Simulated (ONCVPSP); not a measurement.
Cutoff test, californium (Cf), ONCV

ONCVPSP 4.0.1 input, shortened (lines: element, Z, core and valence counts, functional; n l f; lmax; l rc ep ncon nbas qcut; lloc lpopt rc5 dvloc0; l nproj debl; icmod fcfact rcfact), LDA (Perdew-Wang 92), scalar-relativistic:

```
  Cf 98.00   13    4  -001012      upf
    1    0    2.00
    2    0    2.00
    2    1    6.00
    3    0    2.00
    3    1    6.00
    3    2   10.00
    4    0    2.00
    4    1    6.00
    4    2   10.00
    4    3   14.00
    5    0    2.00
    5    1    6.00
    5    2   10.00
    5    3   10.00
    6    0    2.00
    6    1    6.00
    7    0    2.00
    3
    0    2.45    0.00    4    7    5.20
    1    1.90    0.00    4    8    4.00
    2    2.05    0.04    3    7    4.50
    3    1.10    0.00    4    8    9.30
    4    5    0.70   -1.00
    0    2    2.00
    1    1    1.00
    2    2    3.80
    3    3    0.70
    0    0.00    0.00
```

In the d channel the program set the typed energies aside and used 0.050, 3.850 Ha.

For each optimised wave give the share of its norm inside rc, the residual kinetic energy above qcut (Ha) and the cutoffs (Ha) for errors of 10, 1, 0.1 and 0.01 mHa per electron.

```tsv
wave	norm inside rc	residual KE	10 mHa	1 mHa	0.1 mHa	0.01 mHa
6s	0.987	8.3e-07	3.2	8.0	10.3	11.8
7s	0.121	5.1e-06	2.7	8.2	10.8	13.2
6p	0.709	4.0e-03	4.5	31.4	55.8	73.0
d projector 1	0.332	4.6e-05	4.5	6.1	7.6	39.1
d projector 2	0.148	6.0e-03	8.2	15.5	52.2	72.5
5f	0.522	5.2e-02	106.0	212.8	243.1	363.9
f projector 2	0.033	4.0e-03	38.0	52.9	250.5	295.2
f projector 3	0.040	7.2e-03	41.2	87.7	278.0	317.7
```

The occupied waves need 213 Ha and 243 Ha for 1 and 0.1 mHa. Note: ghosts flagged at negative energy: s at -881.6 eV, s at -49.8 eV, p at -606.2 eV, d at -192.4 eV, f at -85.1 eV; GHOST(+) flags only above 600 eV. A true bound ghost makes a file unfit for plane-wave use. 1 of 4 tests not solved or not reliable.

Run time: the ONCVPSP run behind this took 4.8 s of wall time on one thread (processor not recorded).
